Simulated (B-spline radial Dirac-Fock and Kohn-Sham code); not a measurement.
**Es⁴⁺: M5-N45N45 lines in intermediate coupling**

System: Es⁴⁺ in the configuration [Rn] 5f9, inside a Watson sphere of charge -4 and radius 2.4 Å (a model of the Madelung potential; inside it an electron's potential energy is raised by 24.0 eV).

Level of theory: relaxed Dirac-Fock hole states (ΔSCF) with Breit and QED corrections and a finite nucleus; a radial B-spline solver. The two-hole levels come from diagonalising the Coulomb interaction among the jj configurations; intensities are independent-particle Coulomb rates. Kinetic energies are from the vacuum level. Correlation and solid-state effects are left out. Open outer shells are spectators and are not coupled to the holes.

| kinetic energy (eV) | J | leading jj holes (weight) | leading LS term (weight) | intensity (%) |
| --- | --- | --- | --- | --- |
| 2217.7 | 0 | N4N4 (1.00) | ³P0 (0.53) | 0.2 |
| 2230.9 | 2 | N4N4 (1.00) | ³F2 (0.63) | 0.5 |
| 2288.7 | 4 | N4N5 (1.00) | ¹G4 (0.84) | 21.4 |
| 2289.5 | 1 | N4N5 (1.00) | ³P1 (1.00) | 6.4 |
| 2291.8 | 2 | N4N5 (1.00) | ³P2 (0.51) | 10.0 |
| 2297.0 | 3 | N4N5 (1.00) | ³F3 (1.00) | 10.4 |
| 2343.2 | 0 | N5N5 (1.00) | ¹S0 (0.53) | 5.6 |
| 2354.3 | 2 | N5N5 (1.00) | ¹D2 (0.49) | 18.9 |
| 2358.9 | 4 | N5N5 (1.00) | ³F4 (0.84) | 26.7 |

The strongest line, by its leading LS label ³F4, lies at 2358.9 eV. The mean weight of the leading component is 1.00 in jj and 0.71 in LS coupling, so jj labels describe these levels better.

Values without a named source are computed, but for edge energies of neutral atoms, which are taken from tables.
